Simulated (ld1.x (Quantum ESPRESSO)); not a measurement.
## Scattering properties, PAW potential for manganese

manganese, PAW, made with ld1.x (Quantum ESPRESSO) 7.5 (PBE, scalar-relativistic). Core [Ar], reference 3d5 4s1.5 4p0 (charge +0.5). Waves: 4s (bound): rcut 1.65, rcutus 2.25 bohr; 4s channel at 2.1 Ry: rcut 1.65, rcutus 2.25 bohr; 4p (bound, empty): rcut 2.40, rcutus 2.60 bohr; 4p channel at 5.05 Ry: rcut 2.40, rcutus 2.60 bohr; 3d (bound): rcut 1.45, rcutus 2.00 bohr; 3d channel at 0.25 Ry: rcut 1.45, rcutus 2.00 bohr. Local part: all-electron potential smoothed inside 2.45 bohr (lloc = -1). Core correction: Bessel-smoothed model core inside 1.35 bohr. Augmentation charge: PSQ, inside the norm-conserving radii.

The phase is arctan(r·u′/u) with u = r·R(r), unwrapped; energies in Ry, scanned from -3 to 5 Ry. A pole is an energy at which the radial function vanishes at the test radius. The pseudo phase is shifted by a multiple of π to meet the all-electron one at the reference energy, and phase errors are pseudo minus all-electron; the curves can meet again beyond the range given. Levels narrower than the energy grid can be missing from the lists of poles.

Question: For each channel, where are the poles, and over which energies does the pseudopotential scatter like the atom?

Answer:

| channel | radius (bohr) | reference energy (Ry) | poles, all-electron | poles, pseudo | unbroken range about the reference energy with phases within 0.05 rad | phase error 1 Ry above the reference energy (rad) |
| --- | --- | --- | --- | --- | --- | --- |
| s | 2.86 | -0.62 | 0.76 | 0.76 | below 3.5 | -0.000 |
| p | 2.86 | -0.30 | 1.63 | 1.60 | the whole range | -0.003 |
| d | 2.86 | -0.78 | -0.69, 3.15 | -0.69, 3.19 | the whole range | +0.000 |

Phases in the d channel:

```tsv
E (Ry)	all-electron	pseudo
-3.00	1.363	1.363
-2.76	1.353	1.353
-2.52	1.342	1.342
-2.28	1.329	1.329
-2.04	1.312	1.312
-1.80	1.291	1.291
-1.56	1.261	1.261
-1.32	1.211	1.212
-1.08	1.094	1.094
-0.84	-0.266	-0.266
-0.60	-1.695	-1.695
-0.36	-1.834	-1.834
-0.12	-1.919	-1.919
0.12	-2.010	-2.010
0.36	-2.137	-2.137
0.60	-2.346	-2.346
0.84	-2.734	-2.733
1.08	-3.364	-3.361
1.32	-3.922	-3.919
1.56	-4.231	-4.228
1.80	-4.399	-4.396
2.04	-4.501	-4.499
2.28	-4.571	-4.568
2.52	-4.621	-4.618
2.76	-4.661	-4.657
3.00	-4.694	-4.690
3.24	-4.723	-4.718
3.48	-4.750	-4.744
3.72	-4.776	-4.768
3.96	-4.803	-4.792
4.20	-4.832	-4.817
4.44	-4.865	-4.845
4.68	-4.905	-4.876
4.92	-4.957	-4.915
```

Run time: the run behind this took 4.8 s on one thread (processor not recorded).
